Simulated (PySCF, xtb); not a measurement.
In(H)2(OH)(MeCN) (C2H6InNO), SMILES CC#N.[OH][InH2] (of its parts, which are bonded in the computed structure), neutral, multiplicity 1.

Harmonic wavenumbers (cm⁻¹) from GFN2-xTB run with xtb at its own minimum, in rising order: 41, 49, 85, 129, 192, 212, 298, 372, 377, 385, 408, 465, 586, 634, 976, 992, 1007, 1348, 1391, 1391, 1627, 1671, 2375, 3000, 3018, 3020, 3668.

**Question.** What does PBE-D3(BJ)/def2-SVP run with PySCF give at its own minimum? (The exact figures need the calculation; the answer reports its results.)

**Answer.** 69, 95, 162, 184, 228, 294, 369, 371, 375, 403, 494, 545, 563, 786, 949, 984, 1020, 1298, 1370, 1408, 1738, 1776, 2268, 2839, 3042, 3098, 3710. Paired by order, the mean absolute difference is 56 cm⁻¹ and the zero-point energies are 42.5 and 43.5 kcal/mol.
